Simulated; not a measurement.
Basis-set extrapolation for C₄H₇FSi, SMILES `CC(F)C1=C[SiH2]1` (PBE0-D4/def2-TZVP geometry, frozen core). Multiplicity 1, RHF reference.

```csv
,def2-TZVPP,def2-QZVPP
HF,-543.958580,-543.978745
MP2 correlation,-1.019513,-1.094133
CCSD(T) correlation,-1.109120,not run
```

Energies in hartree. Use E(X) = E(∞) + A·exp(−7.88·√X) for Hartree–Fock and E(X) = E(∞) + B·X^(−2.97) for correlation, with X = 3 and 4, and add CCSD(T) minus MP2 of the smaller set to the MP2 limit.

Question: What is the CCSD(T) energy at the basis-set limit?

Answer: HF limit: -543.978745 + (-0.020165) × 0.13774 = -543.98152. MP2 limit: -1.094133 + (-0.074620) × 0.74074 = -1.14941. Higher-order term: -1.109120 − (-1.019513) = -0.08961. Total: -545.22054 hartree, 401.3 kJ/mol below CCSD(T)/def2-TZVPP.

Wall-clock times of runs on this molecule (13 atoms): PBE0-D4/def2-TZVPP single point, 3.2 s; CCSD(T)/def2-TZVPP single point, 8.1 min. They ran on 4 threads of Intel Xeon Platinum 8488C. The hosts were shared, and the program was a development build.
